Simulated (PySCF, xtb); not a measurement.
C7H8, SMILES C1C2C3C2C2C1C32. One conformer was computed; it need not be the lowest.

Harmonic wavenumbers (cm⁻¹) from GFN2-xTB run with xtb at its own minimum, in rising order: 374, 523, 674, 715, 755, 821, 845, 870, 906, 914, 968, 969, 973, 986, 991, 994, 1022, 1049, 1049, 1065, 1075, 1133, 1138, 1175, 1205, 1219, 1268, 1279, 1391, 1412, 1476, 2974, 2990, 3088, 3091, 3106, 3114, 3118, 3124.

Q: What does PySCF with r2SCAN-D4/def2-SVP give at its own minimum? (The exact figures need the calculation; the answer reports its results.)

A: 397, 538, 673, 715, 720, 744, 787, 812, 847, 868, 914, 916, 930, 963, 985, 1004, 1007, 1021, 1036, 1051, 1064, 1106, 1174, 1199, 1229, 1262, 1281, 1281, 1368, 1397, 1455, 3038, 3096, 3182, 3186, 3191, 3202, 3203, 3212. Paired by order, the mean absolute difference is 40 cm⁻¹ and the zero-point energies are 79.8 and 80.1 kcal/mol.
